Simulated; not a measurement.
The cluster C23⁻. Charge -1, multiplicity 2. Geometry r2SCAN-D4/def2-SVP.

```xyz
23

C    -5.888    1.402    4.031
C     0.367    0.583   -0.474
C    -4.816    1.296    3.247
C    -1.713    0.836    1.027
C     6.598   -0.025   -5.002
C     7.650   -0.109   -5.770
C    -7.105   -4.265    6.748
C     2.445    0.355   -1.979
C     5.573    0.060   -4.254
C     4.522    0.154   -3.489
C    -2.738    0.970    1.766
C     1.418    0.464   -1.234
C    10.770   -0.343   -8.052
C    -6.742    0.593    4.937
C    -3.794    1.119    2.524
C    -6.984    1.944    4.696
C    -0.660    0.705    0.268
C    -6.864   -0.641    5.420
C    -7.017   -3.063    6.301
C     9.733   -0.267   -7.294
C    -6.927   -1.830    5.843
C     8.673   -0.187   -6.519
C     3.496    0.250   -2.742
```

B3LYP takes the VWN-RPA correlation. Single mean-field runs in def2-TZVP are fitted with def2-universal-jkfit. At PBE0-D4/def2-TZVP the charge -1 doublet is spin-contaminated (final ⟨S²⟩ up to 1.06, 0.75 for a pure state). Another isomer (doublet) lies 1.82 eV lower at PBE0-D4/def2-TZVP; other spin states weren't run for this one.

(1) Estimate the α-spin orbital energies around the gap (eV) with PBE-D4/def2-SVP, PBE-D4/def2-TZVP, r2SCAN-D4/def2-TZVP, B3LYP-D4/def2-TZVP, PBE0-D4/def2-TZVP.

Answers

(1) 
```json
{"orbital": "HOMO−5", "PBE-D4/def2-SVP": "-4.23", "PBE-D4/def2-TZVP": "-4.33", "r2SCAN-D4/def2-TZVP": "-4.68", "B3LYP-D4/def2-TZVP": "-5.54", "PBE0-D4/def2-TZVP": "-5.78"}
{"orbital": "HOMO−4", "PBE-D4/def2-SVP": "-3.97", "PBE-D4/def2-TZVP": "-4.25", "r2SCAN-D4/def2-TZVP": "-4.66", "B3LYP-D4/def2-TZVP": "-5.31", "PBE0-D4/def2-TZVP": "-5.56"}
{"orbital": "HOMO−3", "PBE-D4/def2-SVP": "-3.94", "PBE-D4/def2-TZVP": "-4.22", "r2SCAN-D4/def2-TZVP": "-4.50", "B3LYP-D4/def2-TZVP": "-4.94", "PBE0-D4/def2-TZVP": "-5.18"}
{"orbital": "HOMO−2", "PBE-D4/def2-SVP": "-3.72", "PBE-D4/def2-TZVP": "-3.83", "r2SCAN-D4/def2-TZVP": "-4.02", "B3LYP-D4/def2-TZVP": "-4.52", "PBE0-D4/def2-TZVP": "-4.80"}
{"orbital": "HOMO−1", "PBE-D4/def2-SVP": "-3.53", "PBE-D4/def2-TZVP": "-3.63", "r2SCAN-D4/def2-TZVP": "-3.72", "B3LYP-D4/def2-TZVP": "-4.03", "PBE0-D4/def2-TZVP": "-4.18"}
{"orbital": "HOMO", "PBE-D4/def2-SVP": "-3.23", "PBE-D4/def2-TZVP": "-3.34", "r2SCAN-D4/def2-TZVP": "-3.53", "B3LYP-D4/def2-TZVP": "-3.93", "PBE0-D4/def2-TZVP": "-4.13"}
{"orbital": "LUMO", "PBE-D4/def2-SVP": "-2.55", "PBE-D4/def2-TZVP": "-2.65", "r2SCAN-D4/def2-TZVP": "-2.69", "B3LYP-D4/def2-TZVP": "-2.40", "PBE0-D4/def2-TZVP": "-2.40"}
{"orbital": "LUMO+1", "PBE-D4/def2-SVP": "-2.11", "PBE-D4/def2-TZVP": "-2.22", "r2SCAN-D4/def2-TZVP": "-2.22", "B3LYP-D4/def2-TZVP": "-1.89", "PBE0-D4/def2-TZVP": "-1.80"}
{"orbital": "LUMO+2", "PBE-D4/def2-SVP": "-1.56", "PBE-D4/def2-TZVP": "-1.66", "r2SCAN-D4/def2-TZVP": "-1.62", "B3LYP-D4/def2-TZVP": "-1.20", "PBE0-D4/def2-TZVP": "-1.12"}
{"orbital": "LUMO+3", "PBE-D4/def2-SVP": "-0.98", "PBE-D4/def2-TZVP": "-1.10", "r2SCAN-D4/def2-TZVP": "-1.01", "B3LYP-D4/def2-TZVP": "-0.51", "PBE0-D4/def2-TZVP": "-0.40"}
{"orbital": "LUMO+4", "PBE-D4/def2-SVP": "-0.91", "PBE-D4/def2-TZVP": "-1.03", "r2SCAN-D4/def2-TZVP": "-0.97", "B3LYP-D4/def2-TZVP": "-0.49", "PBE0-D4/def2-TZVP": "-0.40"}
{"orbital": "LUMO+5", "PBE-D4/def2-SVP": "0.00", "PBE-D4/def2-TZVP": "-0.11", "r2SCAN-D4/def2-TZVP": "0.02", "B3LYP-D4/def2-TZVP": "0.55", "PBE0-D4/def2-TZVP": "0.66"}
{"orbital": "β HOMO", "PBE-D4/def2-SVP": "-3.51", "PBE-D4/def2-TZVP": "-3.62", "r2SCAN-D4/def2-TZVP": "-3.75", "B3LYP-D4/def2-TZVP": "-4.05", "PBE0-D4/def2-TZVP": "-4.23"}
{"orbital": "β LUMO", "PBE-D4/def2-SVP": "-2.95", "PBE-D4/def2-TZVP": "-3.07", "r2SCAN-D4/def2-TZVP": "-3.06", "B3LYP-D4/def2-TZVP": "-2.89", "PBE0-D4/def2-TZVP": "-2.82"}
```

Wall times with 23 atoms in the input: PBE-D4/def2-SVP single point, 4.1 s; PBE-D4/def2-TZVP single point, 6.5 s; PBE0-D4/def2-TZVP single point, 8 s; B3LYP-D4/def2-TZVP single point, 8.5 s; r2SCAN-D4/def2-TZVP single point, 11 s. They ran on one NVIDIA H100 GPU, with 2 threads of AMD EPYC 7R13. Launch command: `dft run in.yaml --threads 2 --pin off --events-out ev --progress --plain --max-ram 22528MiB --backend cuda --devices 0, --max-vram 18GiB`. This isn't a like-for-like benchmark. The hosts and some GPUs were shared with other jobs. The program was a development build.
